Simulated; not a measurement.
Mo IV, configuration [Kr] 4d2 4f1 (not the ground configuration).

Method: Dirac Kohn-Sham, exchange-only B88, spin-unpolarised, spherical densities, finite nucleus; open shells fill j = l - 1/2 first; Fermi nuclear charge, rms radius 4.4091 fm; computed with a radial shooting solver on a logarithmic mesh with Libxc functionals.

Energy parts (eV):
total: -110071.269
kinetic: 114190.425
electron-nucleus: -264511.779
Hartree: 43541.618
exchange: -3291.532

Orbitals (lengths in bohr, moments of r in powers of bohr):
| orbital | occ. | eigenvalue (eV) | <r> | small-component weight |
|---|---|---|---|---|
| 1s1/2 | 2 | -19855.58 | 0.03517 | 2.35e-02 |
| 2s1/2 | 2 | -2837.824 | 0.1534 | 4.81e-03 |
| 2p1/2 | 2 | -2614.155 | 0.1307 | 4.82e-03 |
| 2p3/2 | 4 | -2507.535 | 0.1353 | 4.66e-03 |
| 3s1/2 | 2 | -515.1234 | 0.4287 | 1.28e-03 |
| 3p1/2 | 2 | -430.0335 | 0.4232 | 1.23e-03 |
| 3p3/2 | 4 | -412.4615 | 0.4338 | 1.19e-03 |
| 3d3/2 | 4 | -261.9912 | 0.4129 | 1.07e-03 |
| 3d5/2 | 6 | -258.6609 | 0.4164 | 1.06e-03 |
| 4s1/2 | 2 | -101.6057 | 1.089 | 3.00e-04 |
| 4p1/2 | 2 | -76.8694 | 1.179 | 2.57e-04 |
| 4p3/2 | 4 | -74.2005 | 1.206 | 2.48e-04 |
| 4d3/2 | 2 | -37.2640 | 1.545 | 1.55e-04 |
| 4d5/2 | 0 | -36.9502 | 1.556 | 1.53e-04 |
| 4f5/2 | 1 | -11.7429 | 3.736 | 2.38e-05 |
| 4f7/2 | 0 | -11.7408 | 3.737 | 2.38e-05 |

The highest occupied level is 4f5/2 at -11.743 eV. The configuration is held as typed, so some empty levels lie below it. The density falls to 0.001 e/bohr^3 at r = 4.26 bohr. The electron density at the nucleus is 9.089e+04 e/bohr^3.

The run behind this took 0.11 s of wall time on one thread (processor not recorded).
